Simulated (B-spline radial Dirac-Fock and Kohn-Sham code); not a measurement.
# Form factor and incoherent scattering function of Sm²⁺

System: the Sm²⁺ ion in the configuration 1s2 2s2 2p6 3s2 3p6 3d10 4s2 4p6 4d10 4f6 5s2 5p6, inside a Watson sphere of charge -2 and radius 2.7 Å (a model of the Madelung potential; inside it an electron's potential energy is raised by 10.7 eV).

Input of the calculation (task.json; shells as n, l, electrons):

```json
{"items": [{
  "Z": 62,
  "q": 2,
  "cfg": [[1, 0, 2], [2, 0, 2], [2, 1, 6], [3, 0, 2], [3, 1, 6], [3, 2, 10], [4, 0, 2], [4, 1, 6], [4, 2, 10], [4, 3, 6], [5, 0, 2], [5, 1, 6]],
  "A": 152,
  "rrms": 5.0819,
  "watson": [-2, 2.7],
  "do": ["scatter"],
  "s": [0.0, 0.05, 0.1, 0.15, 0.2, 0.25, 0.3, 0.35, 0.4, 0.45, 0.5, 0.6, 0.7, 0.8, 0.9, 1.0, 1.1, 1.2, 1.4, 1.6, 1.8, 2.0, 2.5, 3.0, 3.5, 4.0, 5.0, 6.0],
  "pz": [0, 0.1, 0.14, 0.19, 0.26, 0.35, 0.48, 0.66, 0.91, 1.2, 1.7, 2.3, 3.2, 4.4, 6.0, 8.3, 11.0, 16.0, 21.0, 29.0, 40.0],
  "hv_scatter": [1000, 2000, 8047.8, 10000, 20000, 30000, 100000, 200000]
}]}
```

Command: `python xray_run.py task.json out`

Level of theory: configuration-average Dirac-Fock orbitals; a B-spline atomic structure program. f₀ is the Fourier transform of the spherical electron density, S the Waller-Hartree incoherent function, and s = sin θ/λ. The electron scattering factor follows from the Mott-Bethe formula f_e = 0.023934 Å⁻¹·(Z − f₀)/s².

```
s (Å⁻¹)      f₀       S  f_e (Å)
      0  60.000   0.000        –
   0.05  59.270   0.803   26.138
    0.1  57.233   2.856   11.410
   0.15  54.278   5.440    8.214
    0.2  50.873   8.033    6.658
   0.25  47.410  10.466    5.587
    0.3  44.140  12.735    4.749
   0.35  41.172  14.837    4.069
    0.4  38.517  16.753    3.513
   0.45  36.139  18.481    3.057
    0.5  33.990  20.047    2.682
    0.6  30.218  22.844    2.113
    0.7  27.002  25.367    1.709
    0.8  24.281  27.706    1.411
    0.9  22.029  29.887    1.181
      1  20.200  31.923    1.000
    1.1  18.726  33.812    0.856
    1.2  17.522  35.542    0.739
    1.4  15.613  38.504    0.566
    1.6  14.007  40.858    0.449
    1.8  12.499  42.755    0.366
      2  11.064  44.341    0.305
    2.5   8.094  47.472    0.206
      3   6.265  49.827    0.148
    3.5   5.275  51.653    0.111
      4   4.671  53.096    0.086
      5   3.725  55.184    0.056
      6   2.872  56.534    0.039
```

f₀ starts at the number of electrons, 60, and has fallen to half at s ≈ 0.61 Å⁻¹. The sum of ⟨r²⟩ over the electrons is 40.37 bohr². For an ion f_e diverges as s goes to zero, because of the net charge.
